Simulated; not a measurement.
A set of 12 reactions (group exchange), with CCSD(T)/CBS values in kJ/mol:

| reaction | ΔE |
| --- | --- |
| `O[Si](O)([SiH3])Cl` + `BO` → `B[Si](O)([SiH3])Cl` + `OO` | 635.9 |
| `B[SiH2]CC` + `[CH3][InH2]` → `B[SiH2][CH2][InH2]` + `CC` | -28.2 |
| `[SiH3][SiH](S)Br` + `C/N=C(/C)Cl` → `C/C(Cl)=N\[SiH3]` + `C[SiH](S)Br` | -99.0 |
| `[SiH3][Se][GaH2]` + `[CH3][AlH][OH]` → `[CH3][Al]([OH])[Se][GaH2]` + SiH₄ | -100.3 |
| `[SiH3][CH2][ZnH]` + `[SiH3][SiH2][GeH3]` → `[SiH3][SiH2][GeH2][SiH3]` + `[CH3][ZnH]` | -14.3 |
| `S[CH2][Al]1[CH]=[CH]1` + GeH₄ → `[GeH3][Al]1[CH]=[CH]1` + CH₃SH | -41.6 |
| `[GaH2][GeH2][TeH]` + SiH₄ → `[SiH3][GeH2][GaH2]` + H₂Te | 47.7 |
| `N=C(Br)[SiH2]O` + `BB` → `BBC(=N)Br` + `O[SiH3]` | -0.1 |
| `O[CH](Cl)[GeH2][SH]` + Cl₂ → `[SH][GeH2][Cl]` + `OC(Cl)Cl` | -205.0 |
| `[OH][SbH][SiH2][SeH]` + `C=NC` → `C=N[SiH2][SeH]` + `[CH3][SbH][OH]` | -56.1 |
| `[OH][SbH][SiH2][SeH]` + CH₃OH → `[CH3][SbH][OH]` + `O[SiH2][SeH]` | -146.3 |
| `C[CH2][AlH][CH]=N` + `C[SiH3]` → `N=[CH][AlH][CH2][SiH3]` + `CC` | -30.6 |

Isolated molecules relaxed with PBE0-D4/def2-TZVP; ΔE leaves out vibrations. CCSD(T)/CBS adds triple-zeta CCSD(T) − MP2 to the extrapolated MP2 energy (def2 sets, frozen cores). This one scheme is used for every species. Double bonds are as drawn, so ΔE can hold a change between cis and trans. DFT in def2-TZVPP. B3LYP here is the variant with VWN-RPA as its local correlation; programs differ in this. Elements past krypton have def2 core potentials. For Br, Ga, Ge, In, Sb, Se, Te outer-core shells are correlated without core-valence functions, which leaves a few kJ/mol of doubt a bond. Scalar relativity is left out up to krypton. One conformer a species, not always the lowest. Close contacts that the SMILES don't draw, and that count in the energies: Cl···B 2.33 Å in `B[Si](O)([SiH3])Cl`; Ga···O 2.10 Å in `[CH3][Al]([OH])[Se][GaH2]`; Al···S 2.69 Å in `S[CH2][Al]1[CH]=[CH]1`; Br···B 2.61 Å in `BBC(=N)Br`.

Give the mean, mean absolute and largest difference (level minus CCSD(T)/CBS, kJ/mol) for: PBE-D4, r2SCAN-D4, PBE0-D4, B3LYP-D4, B2PLYP, PBE, PBE0, B3LYP, HF/def2-TZVPP, HF/def2-QZVPP, MP2/def2-QZVPP, SCS-MP2/def2-QZVPP, HF/CBS(def2), CCSD/CBS(def2). (Best estimate.)

The program gave:
| level | mean | mean absolute | largest |
| --- | --- | --- | --- |
| PBE-D4 | 0.0 | 14.0 | -59.3 |
| r2SCAN-D4 | -1.9 | 5.7 | -20.6 |
| PBE0-D4 | 0.2 | 9.1 | -30.5 |
| B3LYP-D4 | 1.9 | 5.0 | -15.1 |
| B2PLYP | 0.5 | 2.8 | 9.6 |
| PBE | -0.3 | 13.8 | -57.9 |
| PBE0 | -0.1 | 9.2 | -29.2 |
| B3LYP | 1.4 | 5.2 | 13.7 |
| HF/def2-TZVPP | 3.0 | 16.3 | 55.9 |
| HF/def2-QZVPP | 3.3 | 17.4 | 59.5 |
| MP2/def2-QZVPP | -0.1 | 6.7 | 23.7 |
| SCS-MP2/def2-QZVPP | 0.6 | 6.3 | 17.9 |
| HF/CBS(def2) | 3.3 | 17.5 | 60.0 |
| CCSD/CBS(def2) | 0.7 | 2.7 | 11.0 |

The largest T1 diagnostic in the set is 0.014, for `[CH3][ZnH]` (customary mark 0.02).

CCSD(T)/CBS is a level of theory with its own doubt, and the functionals carry their triple-zeta basis error, so these figures describe this set and don't rank the functionals.

Wall times of runs on species here (2 to 14 atoms): PBE-D4/def2-TZVPP single point (44 runs), 0.3 to 9 s each on 2 to 4 threads, plus one NVIDIA H100 GPU for one of the runs; B3LYP-D4/def2-TZVPP single point (44 runs), 0.35 to 10 s each on 2 to 4 threads, plus one NVIDIA H100 GPU for one of the runs; r2SCAN-D4/def2-TZVPP single point (44 runs), 0.6 to 8 s each on 2 to 4 threads, plus one NVIDIA H100 GPU for one of the runs; MP2/def2-QZVPP single point (32 runs), 3.2 to 46 s each on 2 to 4 threads, plus one NVIDIA H100 GPU for 2 of the runs; PBE0-D4/def2-TZVP relaxation (44 runs), 1.4 to 85 s each on 2 to 4 threads, plus one NVIDIA H100 GPU for 2 of the runs; PBE0-D4/def2-TZVP vibrational analysis (41 runs), 1.5 s to 5 min each on 2 to 4 threads, plus one NVIDIA H100 GPU for 2 of the runs. They ran on various AMD EPYC, Arm Neoverse and Intel Xeon processors (where recorded). Some hosts and some GPUs were shared, and the program was a development build.
